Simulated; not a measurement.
An input meant for Rb3F3 (charge 0, singlet).

```yaml
crystal:
  periodic: [false, false, false]
  atoms:
    - {symbol: Rb, position_ang: [1.578260, 2.348608, -0.199913]}
    - {symbol: Rb, position_ang: [0.760029, -1.370139, 0.209250]}
    - {symbol: Rb, position_ang: [-2.822664, -0.095651, -0.297405]}
    - {symbol: F, position_ang: [-1.682168, -2.170604, 0.282779]}
    - {symbol: F, position_ang: [2.715513, 0.285357, 0.429173]}
    - {symbol: F, position_ang: [-0.548970, 1.002429, -0.423874]}
basis:
  gaussian: {orbitals: STO-3G, final_grid: {core_spheres: 1, valence_spheres: 1, degree: 1}}
hamiltonian: {xc: {name: r2SCAN}}
output: {forces: true}
```

```sh
$ dft run in.yaml --threads 4 --pin off --events-out ev --progress --plain --max-ram 3916MiB
```

Output, abridged:

```
Functional definition: r2SCAN
853 factors; integrals over basis functions are off by at most 1.8e-4 eV
mean field evaluation 1: about -245511.7326 eV, gradient 3.0e1 eV
mean field evaluation 2: about -245342.7835 eV, gradient 1.9e2 eV
mean field evaluation 4: about -245517.1546 eV, gradient 1.4e1 eV
mean field evaluation 8: about -245517.9331 eV, gradient 2.2e-1 eV
mean field evaluation 16: about -245489.8972 eV, gradient 1.0e-4 eV
mean field -245489.89722592 eV, -9021.5873240238 hartree, gradient 9.1e-6 eV, S^2 0.000000; 0 other end points of the search recorded, 0 dependent functions left out
reference -245489.89726975 eV, -9021.5873256345 hartree; 69, 69 occupied and 12, 12 virtual orbitals, 853 factors
Total energy: -245489.89726975 eV, -9021.5873256345 hartree
Atom 0 at     1.578260     2.348608    -0.199913 Å, force    -0.059643   -11.976999     2.087278 eV/Å
Atom 1 at     0.760029    -1.370139     0.209250 Å, force     0.005941    -0.523781     1.111641 eV/Å
Atom 2 at    -2.822664    -0.095651    -0.297405 Å, force    10.465841    -6.890323     1.949719 eV/Å
Atom 3 at    -1.682168    -2.170604     0.282779 Å, force    -4.400833     9.590567    -3.024241 eV/Å
Atom 4 at     2.715513     0.285357     0.429173 Å, force    -5.278975     8.432473    -3.427289 eV/Å
Atom 5 at    -0.548970     1.002429    -0.423874 Å, force    -0.732331     1.368063     1.302892 eV/Å
Dipole moment:    -0.622994     1.129110    -0.355702 e Å
```

(1) Something in this input is off. What?

Answers

(1) The integration grid is far too coarse. The calculation finished and met its thresholds. The result belongs to that input, not to the species as meant.

Time and hardware: the run behind this (6 atoms in its input) took 1.1 s of wall time on 4 threads of Arm Neoverse V1. The host was shared, and the program was a development build.
